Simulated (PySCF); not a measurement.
Structure problem from calculated spectra and properties.

Formula: C5H10Se.

| Quantity | Value |
| --- | --- |
| 1H NMR | chemical shifts (computed TMS as zero) by class: 2.43 (4 H), 1.86 (4 H), 1.56 (2 H) ppm [GIAO PBE/pcSseg-1] |
| UV, first state | lowest singlet excitation: 4.59 eV (270 nm, f = 0.000) [TDDFT PBE0/def2-SVPD] |
| UV, strongest line | among the 10 lowest singlet transitions: S9 at 7.21 eV (172 nm, f = 0.057) [TDDFT PBE0/def2-SVPD] |
| Couplings | largest of the computed one-bond spin–spin couplings (means over like bonds): 13C–1H +147.7 (×4), 13C–1H +133.6 (×4), 13C–1H +132.2 (×2), 13C–13C +36.1 (×2), 13C–13C +35.5 (×2) Hz [B3LYP/pcJ-1 (pcSseg-1 on Se), spin–dipole term left out] |
| Dipole | 1.99 D [PBE0/def2-SVPD] |
| Polarisability | 85.4 au [PBE0/def2-SVPD] |
| 13C NMR | chemical shifts (computed TMS as zero) by class: 26.4 (2 C), 25.5 (2 C), 25.2 (1 C) ppm [GIAO PBE/pcSseg-1] |
| NMR, other nuclei | isotropic shieldings of nuclei other than C and H, by class: 1499 (1 Se) ppm [GIAO PBE/pcSseg-1] |
| XPS | C1s 290.6, C1s 290.6 (×2), C1s 290.7 (×2) eV [ΔSCF SCAN, pcX-2 on the ionised atom, pcseg-1 elsewhere, spin-free X2C] |
| Rotational structure | rotational constants A, B, C: 3.944, 1.921, 1.429 GHz [PBE0-D3(BJ)/def2-SVP] |

Gas-phase values; electronic properties from PySCF, density fitting. Levels stand in brackets. Isolated species at its PBE0-D3(BJ)/def2-SVP geometry (one conformer only). Relativistic effects, spin–orbit coupling among them, are left out (core-ionisation runs apart) although an element past zinc is present. Each NMR value is the plain mean over a class of atoms that symmetry, rotation or inversion makes alike.

Question: Propose a structure and show how it fits.

Answer: Numbering: `[CH2:1]1[CH2:2][CH2:3][Se:4][CH2:5][CH2:6]1`. 5 carbons fall into 3 classes; from least to most shielded: ring CH2 carbon [C2/C6] (26.4 ppm, 2 C), ring sp3 carbon bound to selenium [C3/C5] (25.5 ppm, 2 C), ring CH2 carbon [C1] (25.2 ppm). Hydrogen classes from least to most shielded: 4 H on 2 like atoms (sp3 carbon bound to selenium), C3/C5 (2.43 ppm), 4 H on 2 ring CH2 carbons, C2/C6 (1.86 ppm), 2 H on a ring CH2 carbon, C1 (1.56 ppm). The other shieldings belong to: 1499 ppm, selenium bonded to 2 C [Se4]. The couplings run between: +147.7 Hz, sp3 carbon bound to selenium [C3] and its hydrogen (with 3 like pairs); +133.6 Hz, ring CH2 carbon [C2] and its hydrogen (with 3 like pairs); +132.2 Hz, ring CH2 carbon [C1] and its hydrogen (with 1 like pair); +36.1 Hz, ring CH2 carbon [C1] and ring CH2 carbon [C2] (with 1 like pair); +35.5 Hz, ring CH2 carbon [C2] and sp3 carbon bound to selenium [C3] (with 1 like pair). The core levels belong to: C1s 290.6 eV, ring CH2 carbon [C1]; C1s 290.6 eV, ring CH2 carbon [C2/C6]; C1s 290.7 eV, sp3 carbon bound to selenium [C3/C5]. No core level of Se was computed. The optimised geometry has point group C2 and is an asymmetric top. Structure: `C1CC[Se]CC1`. Computed isomers that give other values at the same levels: `C[C@@H]1CC[Se]C1` (rotational constant A: 4.921 GHz; this holds for the one conformer computed); `C=CC[C@@H](C)[SeH]` (rotational constant A: 3.293 GHz; this holds for the one conformer computed); `CC[Se]C1CC1` (rotational constant A: 3.563 GHz; this holds for the one conformer computed). The assignments are read from this structure; whether some other isomer fits the data as well wasn't checked. NMR values of atoms bound to Se lack the spin–orbit term that these neighbours bring.

Time and hardware: 8 timed runs behind this (inputs of 16 atoms) took 32 s to 1.8 min of wall time each (median 61 s), on one thread of Arm Neoverse V1 (where recorded). Of these: PBE/pcSseg-1 NMR shielding, 32 s; TDDFT PBE0/def2-SVPD, 67 s; PBE0-D3(BJ)/def2-SVP geometry optimisation (4 runs), 46 s to 1.8 min each. This isn't a like-for-like benchmark. Some hosts were shared with other jobs, which can slow a run.
